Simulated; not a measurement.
All-electron atom: Fl I in [Rn] 5f14 6d10 7s2 7p2 (a chosen configuration; the ground configuration is not known). Calculated with a radial shooting solver on a logarithmic mesh with Libxc functionals: scalar-relativistic Kohn-Sham, r2SCAN, spin-polarised, spherical densities, finite nucleus; open shells are filled with parallel spins first (spin-orbit coupling, left out, can overturn this in heavy ions); meta-GGA in the generalised Kohn-Sham scheme; Fermi nuclear charge, rms radius 6.1 fm (estimated from 0.836 A^(1/3) + 0.57 fm); hard spherical wall at 20 bohr.

Local quantities along the radius. ELF = 1/(1 + alpha^2) is the electron localisation function; alpha = (tau - tau_W)/tau_unif compares the Pauli kinetic energy density with that of the uniform gas (summed over spins); s = |grad rho|/(2 (3 pi^2)^(1/3) rho^(4/3)) is the reduced gradient; -r V(r) is the screened charge that the Kohn-Sham potential of spin up presents (atomic units); r v_xc is r times the local exchange-correlation potential of spin up (hartree bohr, multiplicative part alone). tau is taken from the large components.

r (bohr),ELF,alpha,s,-r V(r),r v_xc
0.000442,1.000,0.009413,1.383,113.7,-0.1718
0.0006086,1.000,0.01171,1.190,113.5,-0.1967
0.0008449,1.000,0.01519,1.031,113.3,-0.2301
0.001164,1.000,0.02042,0.9130,113.0,-0.2706
0.001615,0.999,0.02923,0.8272,112.5,-0.3204
0.002224,0.998,0.04449,0.7759,112.0,-0.3766
0.003063,0.995,0.07408,0.7555,111.2,-0.4398
0.004252,0.981,0.1403,0.7653,110.2,-0.5120
0.005856,0.919,0.2961,0.7955,108.9,-0.5895
0.008129,0.682,0.6830,0.8004,107.0,-0.5903
0.0112,0.378,1.283,0.6609,104.7,-0.5453
0.01554,0.380,1.279,0.3820,101.7,-0.6837
0.0214,0.639,0.7518,0.2881,98.11,-0.8961
0.02947,0.757,0.5672,0.3808,93.53,-1.042
0.04091,0.555,0.8952,0.4828,87.70,-1.042
0.05634,0.351,1.361,0.3020,80.83,-0.9667
0.07822,0.629,0.7678,0.2113,73.07,-1.429
0.1077,0.621,0.7820,0.3896,64.22,-1.501
0.1483,0.341,1.391,0.2706,54.46,-1.263
0.2059,0.667,0.7066,0.2179,44.77,-1.851
0.2836,0.539,0.9248,0.4938,35.19,-1.639
0.3937,0.364,1.322,0.2321,26.26,-1.476
0.5421,0.650,0.7337,0.3162,18.73,-1.879
0.7466,0.456,1.092,0.4753,12.26,-1.599
1.036,0.512,0.9756,0.4491,7.609,-1.530
1.427,0.557,0.8914,0.5779,4.495,-1.411
1.981,0.472,1.057,0.8002,2.570,-1.227
2.728,0.425,1.163,1.095,1.631,-1.112
3.788,0.460,1.084,1.469,1.087,-0.9308
5.216,0.357,1.343,2.442,0.6351,-0.6032
7.183,0.085,3.276,5.601,0.2389,-0.2355
9.972,0.003,17.36,18.05,0.1393,-0.1391

On this mesh the ELF has minima near r = 0.013, 0.056, 0.15, 0.33, 0.88 bohr, which separate the shells, and maxima near 0.029 (0.76), 0.092 (0.70), 0.24 (0.69), 0.54 (0.65), 1.2 (0.57), 3.8 (0.46).

The calculation behind this took 0.38 s of wall time on one thread of Intel Xeon Platinum 8488C. The host was shared with other jobs, which can slow a run.
